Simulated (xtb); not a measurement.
H3BF3N, charge -2, singlet, at the geometry of the source list (a state made from the parent by changing its charge); GFN2-xTB (xtb).

xtb was given this input:
```
$ xtb mol.xyz --gfn 2 --chrg -2 --uhf 0 --json

# file mol.xyz
8

B     -0.10450000     0.52980000     0.66980000
F      1.15300000     0.88640000     1.00610000
F     -0.73210000    -0.22820000     1.59350000
F     -0.85430000     1.53830000     0.17730000
N      0.10540000    -0.53430000    -0.67550000
H     -0.51130000    -0.22850000    -1.42320000
H     -0.13300000    -1.47620000    -0.37730000
H      1.07680000    -0.48730000    -0.97070000
```

### Question
Write the output that xtb gives for this input, abridged.

### Answer

```
   ID    Z sym.   atoms
    1    5 B      1
    2    9 F      2-4
    3    7 N      5
    4    1 H      6-8

           -------------------------------------------------
          |                Calculation Setup                |
           -------------------------------------------------

           -------------------------------------------------
          |                 G F N 2 - x T B                 |
           -------------------------------------------------

          ...................................................
          :                      SETUP                      :
          :.................................................:
          :  # basis functions                  23          :
          :  # atomic orbitals                  23          :
          :  # shells                           13          :
          :  # electrons                        34          :
          :  max. iterations                   250          :
          :  Hamiltonian                  GFN2-xTB          :
          :  restarted?                      false          :
          :  GBSA solvation                  false          :
          :  PC potential                    false          :
          :  electronic temp.          300.0000000     K    :
          :  accuracy                    1.0000000          :
          :  -> integral cutoff          0.2500000E+02      :
          :  -> integral neglect         0.1000000E-07      :
          :  -> SCF convergence          0.1000000E-05 Eh   :
          :  -> wf. convergence          0.1000000E-03 e    :
          :  Broyden damping             0.4000000          :
          :  net charge                         -2          :
          :  unpaired electrons                  0          :
          ...................................................

 iter      E             dE          RMSdq      gap      omega  full diag
   1    -19.2179974 -0.192180E+02  0.889E+00    4.81       0.0  T
   2    -19.5991047 -0.381107E+00  0.724E+00    2.63       1.0  T
   3    -19.7085218 -0.109417E+00  0.344E+00    2.94       1.0  T
   4    -19.6565419  0.519799E-01  0.270E+00    2.54       1.0  T
   5    -19.7308589 -0.743169E-01  0.371E-01    2.70       1.0  T
   6    -19.7306079  0.250943E-03  0.212E-01    2.71       1.0  T
   7    -19.7308988 -0.290924E-03  0.260E-02    2.67       1.4  T
   8    -19.7308997 -0.850006E-06  0.923E-03    2.67       3.8  T
   9    -19.7308991  0.614694E-06  0.850E-03    2.68       4.2  T
  10    -19.7308996 -0.519851E-06  0.404E-03    2.68       8.8  T
  11    -19.7308998 -0.156368E-06  0.496E-04    2.67      71.4  T
  12    -19.7308998 -0.812506E-10  0.185E-04    2.67     191.1  T

   *** convergence criteria satisfied after 12 iterations ***

         :::::::::::::::::::::::::::::::::::::::::::::::::::::
         ::                     SUMMARY                     ::
         :::::::::::::::::::::::::::::::::::::::::::::::::::::
         :: total energy             -19.639931514298 Eh    ::
         :: gradient norm              0.600459678406 Eh/a0 ::
         :: HOMO-LUMO gap              2.674948945382 eV    ::
         ::.................................................::
         :: SCC energy               -19.730899193653 Eh    ::
         :: -> isotropic ES            0.598853013786 Eh    ::
         :: -> anisotropic ES         -0.033560708981 Eh    ::
         :: -> anisotropic XC         -0.008440100444 Eh    ::
         :: -> dispersion             -0.004971299630 Eh    ::
         :: repulsion energy           0.090967679355 Eh    ::
         :: add. restraining           0.000000000000 Eh    ::
         :: total charge              -2.000000000000 e     ::
         :::::::::::::::::::::::::::::::::::::::::::::::::::::

           -------------------------------------------------
          |                Property Printout                |
           -------------------------------------------------

    * Orbital Energies and Occupations

         #    Occupation            Energy/Eh            Energy/eV
      -------------------------------------------------------------
         1        2.0000           -0.3445855              -9.3766
       ...           ...                  ...                  ...
         5        2.0000           -0.0925164              -2.5175
         6        2.0000           -0.0721261              -1.9627
         7        2.0000           -0.0721247              -1.9626
         8        2.0000           -0.0656808              -1.7873
         9        2.0000           -0.0529521              -1.4409
        10        2.0000           -0.0529489              -1.4408
        11        2.0000           -0.0365615              -0.9949
        12        2.0000           -0.0356175              -0.9692
        13        2.0000           -0.0356132              -0.9691
        14        2.0000           -0.0344281              -0.9368
        15        2.0000           -0.0344267              -0.9368
        16        2.0000            0.0557410               1.5168
        17        2.0000            0.4674464              12.7199 (HOMO)
        18                          0.5657490              15.3948 (LUMO)
        19                          0.6595416              17.9470
        20                          0.6596025              17.9487
        21                          0.8736929              23.7744
        22                          0.9322187              25.3670
        23                          0.9323564              25.3707
      -------------------------------------------------------------
                  HL-Gap            0.0983026 Eh            2.6749 eV
             Fermi-level            0.5165977 Eh           14.0573 eV

     #   Z          covCN         q      C6AA      α(0)
     1   5 B        2.927     0.515    14.357     6.323
     2   9 F        0.722    -0.509    14.988     4.572
     3   9 F        0.722    -0.509    14.989     4.572
     4   9 F        0.722    -0.509    14.989     4.572
     5   7 N        3.342    -0.485    32.819     8.509
     6   1 H        0.860    -0.167     8.700     4.621
     7   1 H        0.860    -0.168     8.703     4.621
     8   1 H        0.860    -0.168     8.704     4.622

 Mol. C6AA /au·bohr⁶  :        881.308667
 Mol. C8AA /au·bohr⁸  :      16472.360134
 Mol. α(0) /au        :         42.410456

Wiberg/Mayer (AO) data.
largest (>0.10) Wiberg bond orders for each atom

 ---------------------------------------------------------------------------
     #   Z sym  total        # sym  WBO       # sym  WBO       # sym  WBO
 ---------------------------------------------------------------------------
     1   5 B    3.141 --     2 F    0.731     3 F    0.731     4 F    0.731
                             5 N    0.615     8 H    0.111     7 H    0.111
                             6 H    0.111
     2   9 F    0.792 --     1 B    0.731
     3   9 F    0.792 --     1 B    0.731
     4   9 F    0.792 --     1 B    0.731
     5   7 N    2.874 --     6 H    0.737     7 H    0.737     8 H    0.737
                             1 B    0.615
     6   1 H    0.972 --     5 N    0.737     1 B    0.111
     7   1 H    0.972 --     5 N    0.737     1 B    0.111
     8   1 H    0.972 --     5 N    0.737     1 B    0.111
 ---------------------------------------------------------------------------

Topologies differ in total number of bonds
Writing topology from bond orders to xtbtopo.mol

molecular dipole:
                 x           y           z       tot (Debye)
 q only:        0.082      -0.415      -0.524
   full:        0.062      -0.312      -0.395       1.288
molecular quadrupole (traceless):
                xx          xy          yy          xz          yz          zz
 q only:        2.232       0.525      -0.322       0.663      -3.359      -1.910
  q+dip:        1.171       0.276      -0.169       0.349      -1.763      -1.002
   full:        1.363       0.321      -0.197       0.405      -2.051      -1.166

           -------------------------------------------------
          | TOTAL ENERGY              -19.639931514298 Eh   |
          | GRADIENT NORM               0.600459678406 Eh/α |
          | HOMO-LUMO GAP               2.674948945382 eV   |
           -------------------------------------------------

normal termination of xtb
```
